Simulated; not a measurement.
All-electron atom: Cf67+ in [Ar] 3d10 4s2 4p1.

Calculated with a radial shooting solver on a logarithmic mesh with Libxc functionals: Dirac Kohn-Sham, PBE, spin-unpolarised, spherical densities, point nucleus; open shells fill j = l - 1/2 first.

Energy parts (eV):
total: -790652.51
kinetic: 1037102.76
electron-nucleus: -1937526.34
Hartree: 119731.71
exchange-correlation: -9960.64

Orbitals (lengths in bohr, moments of r in powers of bohr; r(max) is where P^2 peaks):
orbital  occ.  eigenvalue (eV)    r(max)      <r^2>
1s1/2       2        -139860.0  0.007181  0.0002170
2s1/2       2        -30250.61   0.04384   0.003151
2p1/2       2        -29382.86   0.03070   0.002140
2p3/2       4        -24084.72   0.04042   0.003287
3s1/2       2        -10777.72    0.1232    0.01981
3p1/2       2        -10400.34    0.1135    0.01763
3p3/2       4        -9105.192    0.1320    0.02307
3d3/2       4        -8553.857    0.1006    0.01701
3d5/2       6        -8296.607    0.1054    0.01841
4s1/2       2        -5331.060    0.2586    0.07602
4p1/2       1        -5164.661    0.2524    0.07336
4p3/2       0        -4706.206    0.2805    0.08876

The highest occupied level is 4p1/2 at -5164.7 eV. For comparison, the ionisation energy in NIST's Atomic Spectra Database is 5190 eV (theoretical). In exact Kohn-Sham theory the highest level is minus the ionisation energy, but local and semilocal functionals leave it too shallow, through self-interaction and a potential that decays too fast; potentials with the right tail come closer. Summed over all electrons, <r^2> = 0.5953 bohr^2, which gives a Langevin (diamagnetic) susceptibility term of -0.471 x 10^-6 cm^3/mol.

Beside tabulated values, note that spin-unpolarised runs miss the spin-polarisation part of the exchange energy of open shells.

Cost: the run behind this needed 0.12 s on one thread (processor not recorded).
